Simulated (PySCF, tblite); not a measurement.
Isomers of C5H6F3NO, one GFN2-xTB conformer each. Single-point energies are computed at PBE0/pcSseg-1 (PySCF, gas phase, no added dispersion term), electronic only.

```
                  SMILES  GFN2-xTB relative energy (kcal/mol)
O=C1C[C@@H](C(F)(F)F)CN1                                  0.0
      C=CCNC(=O)C(F)(F)F                                 39.8
     C/C=N/C=C/OC(F)(F)F                                 37.0
```

Conformers: `[O:1]=[C:2]1[CH2:3][C@@H:4]([C:5]([F:6])([F:7])[F:8])[CH2:9][NH:10]1` with O1–C2–C3–C4 -167°, C2–C3–C4–C5 -144°, C3–C4–C9–N10 24°, C4–C9–N10–C2 -17°; `[CH2:1]=[CH:2][CH2:3][NH:4][C:5](=[O:6])[C:7]([F:8])([F:9])[F:10]` with C1–C2–C3–N4 -124°, C2–C3–N4–C5 -110°, C3–N4–C5–O6 -3°; `[CH3:1]/[CH:2]=[N:3]/[CH:4]=[CH:5]/[O:6][C:7]([F:8])([F:9])[F:10]` with C2–N3–C4–C5 180°, C4–C5–O6–C7 0°.

Q: What does PBE0/pcSseg-1 give for the same structures?

A: 
```tsv
SMILES	PBE0/pcSseg-1 E (Eh)	PBE0/pcSseg-1 (kcal/mol)	GFN2-xTB (kcal/mol)	point group
O=C1C[C@@H](C(F)(F)F)CN1	-622.98631	0.0	0.0	C1
C=CCNC(=O)C(F)(F)F	-622.93586	31.7	39.8	C1
C/C=N/C=C/OC(F)(F)F	-622.90896	48.5	37.0	Cs
```

Both levels put the same isomer lowest; measured from each level's own lowest isomer, the values differ by up to 11.5 kcal/mol (C/C=N/C=C/OC(F)(F)F: 37.0 against 48.5). As drawn, the lowest has a C=O bond, an N–H bond and a C(=O)–N unit, which the highest lacks; the highest has a C=N bond and a C=C bond outside aromatic rings, which the lowest lacks.

Q: Which frontier levels, dipoles and rotational constants go with these structures?

A: 
```csv
SMILES,"HOMO (eV, PBE0/pcSseg-1)",LUMO (eV),dipole (D),"A, B, C (MHz)"
O=C1C[C@@H](C(F)(F)F)CN1,-7.53,0.63,2.94,"2924, 829.3, 741.0"
C=CCNC(=O)C(F)(F)F,-8.00,-0.53,4.07,"2811, 657.7, 612.9"
C/C=N/C=C/OC(F)(F)F,-7.15,-1.13,2.72,"4076, 531.8, 513.5"
```

Q: What happens when harmonic zero-point energies from GFN2-xTB frequencies are added?

A: 
| SMILES | ZPE (kcal/mol) | electronic (kcal/mol) | with ZPE (kcal/mol) |
| --- | --- | --- | --- |
| O=C1C[C@@H](C(F)(F)F)CN1 | 69.9 | 0.0 | 0.0 |
| C=CCNC(=O)C(F)(F)F | 67.7 | 31.7 | 29.5 |
| C/C=N/C=C/OC(F)(F)F | 66.8 | 48.5 | 45.5 |

The zero-point energies span 3.1 kcal/mol. The order is unchanged.

Wall times with 16 atoms in the input, where recorded: PBE0/pcSseg-1 NMR shielding in PySCF (3 runs), 27 s to 2.1 min each. They ran on one thread of Arm Neoverse N1 or Intel Xeon at 2.5 GHz (where recorded). Some hosts were shared with other jobs, which can slow a run.
